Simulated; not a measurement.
Results of a calculation; reference values are marked as such.
Sb4+, 47 electrons, occupied as [Kr] 4d10 5s1. Level of theory: Dirac Kohn-Sham, B86b exchange with PBE correlation, spin-unpolarised, spherical densities, finite nucleus; Fermi nuclear charge, rms radius 4.6802 fm (a radial shooting solver on a logarithmic mesh with Libxc functionals).

X-ray form factor f0, the Fourier transform of the density (f0(0) = 47):

| sin(theta)/lambda (1/angstrom) | f0 (electrons) |
|---|---|
| 0.05 | 46.549 |
| 0.1 | 45.261 |
| 0.15 | 43.315 |
| 0.2 | 40.938 |
| 0.25 | 38.350 |
| 0.3 | 35.728 |
| 0.4 | 30.836 |
| 0.5 | 26.770 |
| 0.6 | 23.613 |
| 0.8 | 19.415 |
| 1 | 16.693 |
| 1.25 | 13.880 |
| 1.5 | 11.337 |
| 2 | 7.650 |

Run time: the calculation behind this needed 0.18 s of wall time on one thread (processor not recorded).
